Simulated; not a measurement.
Stepwise reaction of `COB[SiH2][SiH3]` with hydrogen, as a gas-phase model of exchange steps in deposition or etching. ΔE in kJ/mol.

Program: an electronic-structure code. Geometries: PBE0-D4/def2-TZVP. ΔE: electronic, gas phase. CCSD(T)/CBS is the MP2 limit (def2-TZVPP, def2-QZVPP) plus CCSD(T) − MP2 in def2-TZVPP, frozen cores. This one scheme is used for every species. Functionals use def2-TZVPP. B3LYP here is the variant with VWN-RPA as its local correlation; programs differ in this. One conformer a species, not always the lowest.

```json
{"step": "2", "reaction": "`COB[SiH3]` + H₂ → `BOC` + SiH₄", "PBE-D4": "-28.8", "B3LYP-D4": "-42.1", "ωB97M-V": "-44.7", "CCSD(T)/CBS": "-40.8"}
```

(1) Give the row of step 1, `COB[SiH2][SiH3]` + H₂ → `COB[SiH3]` + SiH₄. (Best estimate.)

(2) By hand: ΔE of the 2 steps together at CCSD(T)/CBS.

Results:

(1) Computed: 
```csv
step,reaction,PBE-D4,B3LYP-D4,ωB97M-V,CCSD(T)/CBS
1,`COB[SiH2][SiH3]` + H₂ → `COB[SiH3]` + SiH₄,2.5,-13.3,-17.3,-11.9
```

(2) (-11.9) + (-40.8) = -52.7 kJ/mol, or -26.3 kJ/mol a step.

In ΔE each step is lower than the one before. All are downhill at CCSD(T)/CBS. PBE-D4 differs from CCSD(T)/CBS by 12.0 to 14.4 kJ/mol a step. Isolated molecules leave out the surface, adducts and barriers. Largest T1 diagnostic: 0.015.

Wall-clock times of runs on species here (2 to 14 atoms): PBE-D4/def2-TZVPP single point (5 runs), 0.1 to 3 s each; MP2/def2-QZVPP single point (3 runs), 5 to 33 s each. They ran on 2 to 4 threads of various Arm Neoverse and Intel Xeon processors (where recorded). Some hosts were shared, and the program was a development build.
